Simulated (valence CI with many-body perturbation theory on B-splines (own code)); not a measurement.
**Valence orbitals of Cm LXXVI**

Computed by valence CI with perturbative core correlation (CI+MBPT): three valence electrons over a frozen Dirac-Fock core [Ar], radial functions for each j: 9 s, 9 p, 10 d, 8 f, 5 g, 3 h, 1 i, with the one-electron correlation potential Σ1, the two-electron term Σ2, the three-electron term Σ3, Breit, model QED; selected CI, second order for the rest (own B-spline code, finite nucleus).

No measured spectrum was set against this ion. As an estimate, large intervals hold to a few tenths of a per cent, small ones and those within an open d or f shell to about a per cent. Only levels of the ground parity were solved; by the run's estimate the other parity begins above the list, which can be wrong where configurations are misplaced.

These are the spectroscopic orbitals of the CI (the correlating ones are not listed), shaped by the core and the other valence electrons. h is the expectation value of the core's Dirac-Fock operator, without the valence repulsion; Σ1 is computed up to l = 3 at one energy for each symmetry, that of its lowest orbital but kept below the first core excitation, so for empty shells it is not the orbital's own correlation shift; Breit and QED include the response of the core.

```csv
Orbital,h (hartree),Σ1 (cm⁻¹),Breit (cm⁻¹),QED (cm⁻¹),⟨r⟩ (bohr)
4s1/2,-233.76,-9826,49020,39025,0.2538
5s1/2,-143.47,-3732,23155,19025,0.4136
6s1/2,-96.931,-1867,12541,10603,0.6132
4p1/2,-228.89,-12228,78216,5946,0.2468
5p1/2,-141.06,-4436,37721,2944,0.4084
6p1/2,-95.571,-2200,20407,1654,0.6098
4p3/2,-210.92,-10395,38292,7520,0.2696
5p3/2,-132.25,-4048,19029,3794,0.4368
6p3/2,-90.611,-2057,12279,2160,0.6441
3d3/2,-375.76,-23800,87715,-4548,0.1186
4d3/2,-204.72,-12421,34464,-1148,0.2510
5d3/2,-129.25,-4834,16952,-476,0.4216
3d5/2,-366.08,-18998,47736,345,0.1234
4d5/2,-200.9,-11074,18755,646,0.2569
5d5/2,-127.32,-4204,9176,409,0.4288
4f5/2,-195.61,-31163,6818,-1355,0.2246
5f5/2,-124.86,-11760,2973,-633,0.3989
4f7/2,-194.12,-21519,1628,-437,0.2274
5f7/2,-124.07,-8246,926,-167,0.4023
5g7/2,-122.65,,691,-228,0.3560
5g9/2,-122.25,,26.3,13.3,0.3580
```

Among the shells of the start configuration 3d3, Σ1 is largest in size for 3d3/2, where it is 0.029 % of h.

Lowest root of each symmetry, sizes in configuration state functions:

```tsv
J	Parity	Roots	Reference	Variational	Second order	Change by selected CI (cm⁻¹)	Change by second order (cm⁻¹)
1/2	even	1	43	2904	1312	-7604	-1
3/2	even	2	71	4991	2571	-7988	-1
5/2	even	2	79	6137	3300	-5765	-2
7/2	even	1	66	5986	3689	-6848	-3
9/2	even	1	49	5285	3374	-6552	-2
```

Run time: the run behind this needed 32 s on one thread of Arm Neoverse V1. The host was shared, so the time is rough.
